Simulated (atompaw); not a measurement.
PBE PAW (atompaw) dataset for lanthanum (La), scalar-relativistic all-electron reference.

lanthanum, PAW, made with atompaw 4.2.0.5 (PBE, scalar-relativistic). Core [Xe], reference 4f0 5d1 6s1 6p1. Waves: 6s (bound): rc 3.00 bohr; 6s channel at 0.15 Ry: rc 3.00 bohr; 6p (bound): rc 3.00 bohr; 6p channel at 0.95 Ry: rc 3.00 bohr; 5d (bound): rc 3.00 bohr; 5d channel at 3.65 Ry: rc 3.00 bohr; 4f (bound, empty): rc 1.00 bohr; 4f channel at 1 Ry: rc 1.00 bohr. Local part: ultrasoft scheme with l = 4 at 1 Ry, radius 2.90 bohr. Core correction: smooth core density matched at 2.00 bohr. Augmentation charge: sinc compensation charge, radius 2.85 bohr; PAW radius 3.00 bohr; waves and projectors: modrrkj vanderbiltortho.

All-electron outer shells of the reference configuration (PBE, scalar-relativistic, ld1.x):

```csv
shell,level (eV),outermost node (bohr),outermost maximum (bohr)
5s,-40.03,0.77,1.41
5p,-23.49,0.83,1.58
4f,-5.45,–,0.75
6s,-4.28,1.86,3.79
5d,-3.96,0.95,2.19
6p,-1.86,2.20,4.93
```

**Question.** Does the generator finish with these settings?

**Answer.** No. atompaw 4.2.0.5 stopped with "atompaw: The overlap operator has at least one negative eigenvalue!": the overlap operator built from these waves and projectors is not positive definite.

Time and hardware: the atompaw run behind this lasted 13 s of wall time on one thread (processor not recorded).
